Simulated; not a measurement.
Reactions of F$_{2}$Ge (`[F][Ge][F]`).

Gas-phase electronic energies from the program, PBE0-D4/def2-TZVP geometries. CCSD(T)/CBS adds triple-zeta CCSD(T) − MP2 to the extrapolated MP2 energy (def2 sets, frozen cores). This one scheme is used for every species. Double bonds are as drawn, so ΔE can hold a change between cis and trans. DFT in def2-TZVPP. def2 core potentials past Kr. For Br, Cd, Ge, Hf, I, Se outer-core shells are correlated without core-valence functions, which leaves a few kJ/mol of doubt a bond. Scalar relativity is left out up to krypton. One conformer a species, not always the lowest.

| reaction | ωB97M-V (kJ/mol) |
| --- | --- |
| `[F][Ge][F]` + `CNC` → `C[N](C)[Ge][F]` + H–F | 46 |
| `[F][Ge][F]` + `FC(I)O[SiH3]` → `[F][Ge][O][SiH3]` + `FC(F)I` | 25 |
| `[F][Ge][F]` + `C[N](C)[Hf]([SeH])([N](C)C)[N](C)C` → `C[N](C)[Ge][F]` + `C[N](C)[Hf]([F])([SeH])[N](C)C` | -73 |
| `[F][Ge][F]` + `[CH3][Al]([F])[SH]` → `[F][Ge][SH]` + `[CH3][Al]([F])[F]` | -40 |
| `[F][Ge][F]` + `[CH3][Cd][O]C(C)(C)C` → `CC(C)(C)[O][Ge][F]` + `[CH3][Cd][F]` | -17 |
| `[F][Ge][F]` + `F/C(Br)=C/Br` → `[F][Ge][Br]` + `F/C=C(\F)Br` | 26 |

Question: Give the CCSD(T)/CBS values in the same order. (Best estimate.)

Answer: the program gave: 29, 26, -74, -47, -18, 31 kJ/mol.

Largest T1 diagnostic: 0.015, for `[F][Ge][F]`.

Wall times of runs on species here: PBE0-D4/def2-TZVP vibrational analysis (13 runs), 1.2 s to 2.7 min each. They ran on 2 to 4 threads of Arm Neoverse V1 or Intel Xeon 6975P-C (where recorded), plus one NVIDIA H100 GPU for one of the runs. Some shared hosts and GPUs; development build.
